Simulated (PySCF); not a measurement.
Job file and geometry (Å, from GFN2-xTB) of an NMR shielding run on `[Ge@H]1([CH3])[C@H](C#C)C(F)=[CH]1`, C$_{6}$H$_{7}$FGe, PySCF, GIAO PBE0/pcSseg-1 NMR shielding, non-relativistic, gas phase; density fitting, a coarse starting grid and PySCF grid level 2 are the driver's defaults:

```
$ OMP_NUM_THREADS=1 python probes_run.py task.json out

{"job": {"kind": "nmr", "xc": "PBE0", "basis": "pcSseg-1"}, "charge": 0, "multiplicity": 1}
C     -3.080994     0.975578     0.563304
C     -2.100424     0.613660    -0.022491
C     -0.923871     0.145723    -0.698902
C     -0.781487    -1.352786    -0.711500
F     -1.701675    -2.133191    -1.297271
C      0.333162    -1.744840    -0.101143
Ge     0.849974     0.101940     0.315203
C      2.472155     0.844220    -0.556900
H     -3.940733     1.305803     1.064913
H     -0.885577     0.568729    -1.707092
H      0.669911    -2.760091     0.014102
H      0.749514     0.497756     1.777625
H      3.366488     0.456264    -0.078561
H      2.487104     0.561793    -1.605740
H      2.482037     1.927429    -0.483116
```

Task: What does the program print?

Result: 
```
coarse grid: 61104 points
cycle   1  E = -2408.5615299807  dE =  4.553e-01  |g| = 1.050e+00  |ddm| = 3.921e+00
cycle   2  E = -2408.4904932012  dE =  7.104e-02  |g| = 1.190e+00  |ddm| = 1.500e+00
cycle   3  E = -2408.6806606589  dE = -1.902e-01  |g| = 1.898e-01  |ddm| = 9.457e-01
cycle   4  E = -2408.6860911596  dE = -5.431e-03  |g| = 1.127e-01  |ddm| = 2.362e-01
cycle   5  E = -2408.6889591783  dE = -2.868e-03  |g| = 2.530e-02  |ddm| = 8.994e-02
cycle   6  E = -2408.6890940823  dE = -1.349e-04  |g| = 6.366e-03  |ddm| = 2.332e-02
cycle   7  E = -2408.6891020601  dE = -7.978e-06  |g| = 1.835e-03  |ddm| = 6.394e-03
final grid: 129496 points
cycle   8  E = -2408.6891350051  dE =  9.341e-07  |g| = 2.716e-03  |ddm| = 4.680e-03
cycle   9  E = -2408.6891315831  dE =  3.422e-06  |g| = 4.656e-03  |ddm| = 6.156e-03
cycle  10  E = -2408.6891367164  dE = -5.133e-06  |g| = 3.991e-04  |ddm| = 3.915e-03
cycle  11  E = -2408.6891367482  dE = -3.183e-08  |g| = 8.870e-05  |ddm| = 3.444e-04
cycle  12  E = -2408.6891367500  dE = -1.782e-09  |g| = 2.215e-05  |ddm| = 8.488e-05
cycle  13  E = -2408.6891367501  dE = -1.019e-10  |g| = 3.017e-06  |ddm| = 1.725e-05
converged SCF energy = -2408.6891367501

GIAO shielding tensors (ppm)
atom      isotropic    diamagn.    paramagn.     s11        s22        s33       span
  0 C      107.857     258.079    -150.223     38.502     47.084    237.984    199.481
  1 C      101.311     258.171    -156.860     -0.806      6.660    298.081    298.887
  2 C      153.397     249.911     -96.513    132.269    159.591    168.332     36.063
  3 C       15.284     255.579    -240.295    -92.967     68.838     69.980    162.947
  4 F      220.401     472.359    -251.958     93.431    270.685    297.087    203.656
  5 C       72.259     260.780    -188.521     -9.720     88.446    138.051    147.771
  6 Ge    1432.131    2754.974   -1322.844   1284.378   1344.534   1667.479    383.101
  7 C      186.257     250.724     -64.467    178.816    183.568    196.385     17.569
  8 H       29.897      34.392      -4.495     24.853     25.084     39.754     14.901
  9 H       28.282      29.169      -0.887     23.927     28.378     32.541      8.614
 10 H       26.484      31.556      -5.072     24.028     25.350     30.073      6.045
 11 H       26.597      28.419      -1.822     19.631     22.295     37.867     18.237
 12 H       30.963      28.126       2.837     25.925     27.813     39.152     13.227
 13 H       31.204      29.732       1.472     25.740     28.885     38.987     13.247
 14 H       30.891      29.029       1.861     25.892     28.000     38.780     12.887
```

Relativistic effects, spin–orbit coupling among them, are left out; they matter for Ge and for the light atoms bonded to it.

Size and cost of the density-fitted run: 195 basis functions, 76 s wall time on 1 thread of an Arm Neoverse N1, shared host; peak memory 1 GiB.
